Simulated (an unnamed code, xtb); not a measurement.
PBE against PBE0 for [C3H9SSi]−, multiplicity 1. Each level is taken at its own relaxed geometries (xtb for GFN2-xTB; the unnamed code for the rest; where no basis is named, def2-SVPD; DFT functionals carry a dispersion term only where D3 is named).

The structure compared is the lowest at PBE0 among those that both levels reach and that pass the checks made (modes over 15 cm⁻¹, clear bonding, no singlet with degenerate open orbitals and, where defined, T1 under 0.022 for singlets or 0.03 for open shells and <S²> within 0.1 of the pure value). Its geometry at PBE:

```xyz
14

C     -1.6660    -0.4069     0.4109
Si     0.0241     0.5180     0.3592
C      0.3308     0.8367    -1.5166
C      1.3164    -0.8335     0.8258
S      0.1036     2.2262     1.5438
H     -1.6663    -1.3125    -0.2348
H     -1.9019    -0.7181     1.4487
H     -2.4813     0.2639     0.0718
H      1.3293     1.2938    -1.6703
H      0.2793    -0.1004    -2.1133
H     -0.4237     1.5455    -1.9142
H      1.2398    -1.7286     0.1701
H      1.1713    -1.1572     1.8765
H      2.3446    -0.4269     0.7426
```
Charge -1, spin multiplicity 1.

| quantity | GFN2-xTB | PBE | PBE0 |
|---|---|---|---|
| mean C–H bond (Å) | 1.088 | 1.110 | ___ |
| mean C–Si bond (Å) | 1.922 | 1.927 | ___ |
| mean S–Si bond (Å) | 2.038 | 2.080 | ___ |
| highest mode (cm⁻¹) | 3023 | 3042 | ___ |
| harmonic zero-point energy (kcal/mol) | 70.20 | 66.98 | ___ |

Estimate the withheld PBE0 values from the levels shown.


- mean C–H bond (Å), PBE0: 1.102
- mean C–Si bond (Å), PBE0: 1.913
- mean S–Si bond (Å), PBE0: 2.066
- highest mode (cm⁻¹), PBE0: 3128
- harmonic zero-point energy (kcal/mol), PBE0: 69.18

PBE − PBE0: mean C–H bond (Å) +0.008; mean C–Si bond (Å) +0.014; mean S–Si bond (Å) +0.014; highest mode (cm⁻¹) -86; harmonic zero-point energy (kcal/mol) -2.20.

The ab initio and DFT runs are restricted. PBE started from a stationary point reached with GFN2-xTB; PBE0 started from a stationary point reached with GFN2-xTB. Only some starts were tried; other isomers or loose complexes may lie lower. Modes are matched by rank, not by symmetry. 

PBE0 is itself an approximate functional, so these are differences between two approximations. Differences are taken before rounding.
Bonds are judged by distance (1.2 times the sum of covalent radii, 1.32 for bridging hydrogen, 1.5 where pieces are held stiffly; atoms across a flat four-ring of two O, N, S or halogen bridges, and doubly bridged s-block atoms, are not joined).
